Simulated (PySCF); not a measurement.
These are PBE-D3(BJ)/def2-TZVP // B3LYP-D3(BJ)/def2-TZVP (PySCF 2.14.0) values and carry that method's errors. Isolated molecules, 0 K electronic values unless said otherwise. One relaxed conformer stands for a flexible species; it need not be the lowest. Delta-SCF ions had no search for a lower state. Excitations are Tamm–Dancoff values on a coarser integration grid. The basis has no diffuse functions, so Rydberg states are missing or too high.

Reference species (SMILES): `O=C[N+]#[C-]` (neutral, multiplicity 1).

```
Item                                       Value
--------------------------------------  --------
vertical ionisation energy (Delta-SCF)  11.15 eV
S1–T1 gap (TDA)                          0.66 eV
```

Changed species: `CC(C)C=O` (C–C–C–O torsion 119°) (X = isopropyl; the reference has X = isocyano).

Problem. Give the shifts of the vertical ionisation energy (Delta-SCF) and S1–T1 gap (TDA).

Solution. the vertical ionisation energy (Delta-SCF) drops by 1.77 eV, to 9.38 eV; the S1–T1 gap (TDA) falls by 0.02 eV, to 0.64 eV.
